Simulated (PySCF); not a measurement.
## Frontier orbitals and the lowest excitations

Compound: Pd(PH3)3(CO), CH₉OP₃Pd (singlet state).
Cartesian coordinates in Å at the PBE0-D3(BJ)/def2-SVP level; atoms count from 1:
```
atom  x, y, z in Å
Pd1   -0.3103   -0.4921   -0.2033
P2    -0.2000   -0.3381    2.1632
H3     0.4791    0.7118    2.8514
H4     0.3872   -1.3791    2.9396
H5    -1.3785   -0.2490    2.9603
P6     1.9481   -0.4022   -0.9074
H7     2.8276   -1.4970   -0.6651
H8     2.8793    0.5887   -0.4736
H9     2.2886   -0.2800   -2.2862
P10   -1.2480    1.5812   -0.8797
H11   -2.6028    1.9089   -0.5815
H12   -1.3376    1.9440   -2.2550
H13   -0.7337    2.8453   -0.4626
C14   -1.2483   -2.0475   -0.8713
O15   -1.7834   -2.9711   -1.2849
```

Level of theory: TDDFT CAM-B3LYP/def2-SVPD, vertical, gas phase, core orbitals frozen in the response, def2 core potentials past Kr in PySCF. Spin–orbit coupling is left out.

Kohn–Sham orbitals with the atoms that hold most of them (Löwdin shares over 4%, at most four atoms):

```csv
orbital,ε (eV),atoms
HOMO-3,-9.10,Pd1 85%
HOMO-2,-7.41,"Pd1 64%, C14 10%, P2 6%, P10 5%"
HOMO-1,-7.16,"Pd1 52%, P10 13%, P2 9%, C14 6%"
HOMO,-7.15,"Pd1 52%, P6 14%, P2 8%, C14 6%"
LUMO,0.77,"Pd1 28%, C14 14%, O15 12%, P10 7%"
LUMO+1,0.77,"Pd1 29%, C14 14%, O15 13%, P2 8%"
LUMO+2,0.81,"Pd1 24%, P6 11%, P10 10%, P2 9%"
```

Within 0.005 eV of a neighbour in this list lie LUMO/LUMO+1.

**Question.** How does S1 compare with the orbital gap of 7.92 eV?

**Answer.** S1 is at 4.51 eV (f = 0.0000), 3.41 eV below the gap, made of HOMO→LUMO/LUMO+1 (≥42%), HOMO-1→LUMO/LUMO+1 (≥29%). Without the coupling terms of the response equations the lowest excitation would equal the gap.

Next come S2 at 4.71 eV (f 0.028), HOMO-1→LUMO/LUMO+1 (≥38%), HOMO→LUMO/LUMO+1 (≥21%); S3 at 4.72 eV (f 0.053), HOMO→LUMO/LUMO+1 (≥40%), HOMO-1→LUMO/LUMO+1 (≥21%); S4 at 4.80 eV (f 0.022), HOMO-2→LUMO/LUMO+1 (≥82%), HOMO-2→LUMO+8 (10%); S5 at 4.81 eV (f 0.046), HOMO-2→LUMO/LUMO+1 (≥75%), HOMO-2→LUMO+7 (9%).

Orbitals of the list HOMO-3 to LUMO+2 that lie within 0.01 eV of each other are written together with a slash and their weights summed (≥ marks a lower bound); for degenerate orbitals outside that list single weights are arbitrary.

Hardware: one thread, Arm Neoverse V1 (aarch64), shared host. Cost: 5.6 min of wall time (grids of density and orbitals included), 1.4 GiB resident at most.
